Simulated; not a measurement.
Program: an electronic-structure code.

The input (input.yaml):

```yaml
crystal:
  periodic: [false, false, false]
  atoms:
    - { symbol: C, position_ang: [-1.519922, -1.838708, -0.930894] }
    - { symbol: Si, position_ang: [-0.490072, -1.878953, 0.647794] }
    - { symbol: S, position_ang: [-0.394669, 0.034966, 1.662671] }
    - { symbol: Si, position_ang: [0.988037, 1.080953, 0.353788] }
    - { symbol: "N", position_ang: [1.560168, 2.582101, 1.017968] }
    - { symbol: "N", position_ang: [0.130254, 1.271231, -1.149878] }
    - { symbol: H, position_ang: [-2.556111, -1.526558, -0.719452] }
    - { symbol: H, position_ang: [-1.546262, -2.839045, -1.397789] }
    - { symbol: H, position_ang: [-1.071832, -1.125619, -1.642374] }
    - { symbol: H, position_ang: [0.907812, -2.335892, 0.336776] }
    - { symbol: H, position_ang: [-1.089411, -2.817777, 1.653582] }
    - { symbol: H, position_ang: [2.221468, 0.2559, 0.157031] }
    - { symbol: H, position_ang: [0.875973, 3.292775, 1.284683] }
    - { symbol: H, position_ang: [2.299617, 2.526142, 1.72196] }
    - { symbol: H, position_ang: [0.54092, 1.882234, -1.85908] }
    - { symbol: H, position_ang: [-0.878871, 1.41355, -1.092387] }
magnetization:
  spin_polarized: true
  initial_magnetization: 1
basis:
  gaussian: { orbitals: "6-31G*" }
hamiltonian:
  xc: pbe
  dispersion: d4
neb:
  order_check: false
  images: 5
  f_tol: 0.2
  max_iterations: 8
  initial_path: idpp
  final_atoms:
    - { symbol: C, position_ang: [-1.60796329, -1.81972797, -0.90651341] }
    - { symbol: Si, position_ang: [-0.47453078, -1.86749252, 0.59969435] }
    - { symbol: S, position_ang: [-0.36954568, 0.01970387, 1.66325493] }
    - { symbol: Si, position_ang: [1.02830052, 1.07907601, 0.38499843] }
    - { symbol: "N", position_ang: [1.51134734, 2.6152399, 1.04289453] }
    - { symbol: "N", position_ang: [0.23149253, 1.18652427, -1.16136836] }
    - { symbol: H, position_ang: [-2.62754602, -1.50748818, -0.62584381] }
    - { symbol: H, position_ang: [-1.66639917, -2.81851476, -1.37398764] }
    - { symbol: H, position_ang: [-1.20535875, -1.10726622, -1.64508851] }
    - { symbol: H, position_ang: [0.91447099, -2.26848862, 0.18899426] }
    - { symbol: H, position_ang: [-0.97980392, -2.85304937, 1.61289918] }
    - { symbol: H, position_ang: [2.30024308, 0.30260878, 0.24894922] }
    - { symbol: H, position_ang: [0.78691164, 3.2993328, 1.27136092] }
    - { symbol: H, position_ang: [2.22140431, 2.60147168, 1.778792] }
    - { symbol: H, position_ang: [-0.7729547, 1.37117406, -1.14663702] }
    - { symbol: H, position_ang: [0.6870309, 1.74419625, -1.88800008] }
```

Command:

```bash
$ dft run input.yaml --threads 2 --pin off --max-ram 3072MiB --backend cpu --events-out ev --progress --plain --runs-dir out
```

Q: Does this input run?

A: The input was rejected before any iteration.

```
Error: a molecule whose nuclei and cores have a total charge of 74 cannot have a net charge of 0 together with 1 unpaired electrons
```

The PBE-D4/6-31G* path search behind this (16 atoms in its input) lasted 0.04 s of wall time on 2 threads of Arm Neoverse V1. The host was shared, and the program was a development build.
